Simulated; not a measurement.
Am35+, configuration [Kr] 4d10 4f14 (the NIST ground configuration).

Method: non-relativistic Kohn-Sham, LB94 model potential, spin-polarised, spherical densities, point nucleus; relativity is left out, which matters for an element this heavy; computed with a radial shooting solver on a logarithmic mesh with Libxc functionals.

Energy parts (hartree):
| part | energy |
|---|---|
| kinetic | 27144.4641 |
| electron-nucleus | -61846.5212 |
| Hartree | 7996.3292 |
(The LB94 potential has no energy functional, so no total or exchange-correlation energy is given.)

Orbitals (lengths in bohr, moments of r in powers of bohr):
orbital  occ.  eigenvalue (hartree)      <r>
1s          2             -3996.539  0.01590
2s          2             -731.7867  0.06643
2p          6             -710.5404  0.05597
3s          2             -215.8460   0.1646
3p          6             -205.3077   0.1559
3d         10             -185.5946   0.1348
4s          2             -83.30744   0.3463
4p          6             -78.34657   0.3443
4d         10             -69.09145   0.3371
4f         14             -56.27837   0.3165
5s          0             -44.01296   0.6296
5p          0             -41.77244   0.6383

The highest occupied level is 4f at -1531.4 eV. The density falls to 0.001 e/bohr^3 at r = 1.05 bohr.

The run behind this took 0.19 s on one thread (processor not recorded).
